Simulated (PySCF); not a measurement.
**Vibration and rotation of FrB**

UHF-CCSD(T) constants of FrB, ³Π (triplet), unpaired electrons σ ↑, π ↑ (basis Fr cc-pVTZ-X2C, B cc-pVTZ-DK; spin-free X2C with a Gaussian nucleus; PySCF 2.14; masses 223.0197 and 11.0093 u):

```
ωe              : 235.2 cm⁻¹
ωexe            : 2.13 cm⁻¹
Be              : 0.16614 cm⁻¹
αe              : 0.00167 cm⁻¹
D (centrifugal) : 3.31e-07 cm⁻¹
De to Fr + B    : 0.71 eV
```

(1) Give the vibrational terms G(v) and spacings up to v = 3.

(2) How well does the Morse estimate ωe²/(4ωexe) reproduce De, and what is D0?

Correlated steps freeze 35 core orbitals. Spin–orbit coupling is left out, which matters for elements this heavy, above all for dissociation energies. The state is the lowest determinant that a PBE0 search found; another state may lie lower at other levels.

Results:

(1) G(v) = ωe(v+½) − ωexe(v+½)².

| v | G(v) (cm⁻¹) | G(v) − G(v−1) | Bv (cm⁻¹) |
| --- | --- | --- | --- |
| 0 | 117 |  | 0.1653 |
| 1 | 348 | 231 | 0.1636 |
| 2 | 575 | 227 | 0.1620 |
| 3 | 797 | 222 | 0.1603 |

(2) It gives 0.81 eV, 113 % of the computed De. D0 = De − G(0) = 0.71 − 0.01 = 0.70 eV.
